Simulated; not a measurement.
The numbers below are computed, except where a source is named.
Pa+, 90 electrons, occupied as [Rn] 5f2 7s2 (the NIST ground configuration).

Level of theory: Dirac Kohn-Sham, PBE, spin-unpolarised, spherical densities, finite nucleus; open shells are shared between the two j in proportion to 2j + 1; Fermi nuclear charge, rms radius 5.6995 fm (a radial shooting solver on a logarithmic mesh with Libxc functionals).

Energy parts (eV):
total: -742495.15
kinetic: 902875.67
electron-nucleus: -1909615.77
Hartree: 276997.82
exchange-correlation: -12752.88

Orbitals (lengths in bohr, moments of r in powers of bohr):
orbital,occ.,eigenvalue (eV),<1/r>,small-component weight
1s1/2,2,-112636.1,120.1,1.24e-01
2s1/2,2,-20956.13,30.30,2.92e-02
2p1/2,2,-20219.79,30.28,2.93e-02
2p3/2,4,-16594.83,22.50,2.49e-02
3s1/2,2,-5274.784,11.04,1.00e-02
3p1/2,2,-4935.723,10.96,9.96e-03
3p3/2,4,-4103.017,8.903,8.66e-03
3d3/2,4,-3556.614,8.806,8.56e-03
3d5/2,6,-3386.634,8.386,8.23e-03
4s1/2,2,-1338.911,4.730,3.61e-03
4p1/2,2,-1185.818,4.623,3.51e-03
4p3/2,4,-969.9851,3.916,3.01e-03
4d3/2,4,-723.5588,3.735,2.80e-03
4d5/2,6,-683.7307,3.588,2.68e-03
4f5/2,6,-360.2190,3.315,2.34e-03
4f7/2,8,-349.9529,3.260,2.29e-03
5s1/2,2,-300.0557,2.087,1.14e-03
5p1/2,2,-241.1010,1.976,1.05e-03
5p3/2,4,-190.9119,1.716,8.81e-04
5d3/2,4,-104.3102,1.491,6.91e-04
5d5/2,6,-96.9079,1.436,6.54e-04
5f5/2,0.857143,-9.7978,0.8783,2.67e-04
5f7/2,1.14286,-9.0774,0.8538,2.54e-04
6s1/2,2,-52.6215,0.8795,2.76e-04
6p1/2,2,-35.7109,0.7781,2.20e-04
6p3/2,4,-27.4573,0.6719,1.71e-04
7s1/2,2,-9.7261,0.3343,4.51e-05

The highest occupied level is 5f7/2 at -9.077 eV. The density falls to 0.001 e/bohr^3 at r = 5.03 bohr. The electron density at the nucleus is 5.723e+06 e/bohr^3.

Timing: the calculation behind this needed 0.26 s (wall time) on one thread (processor not recorded).
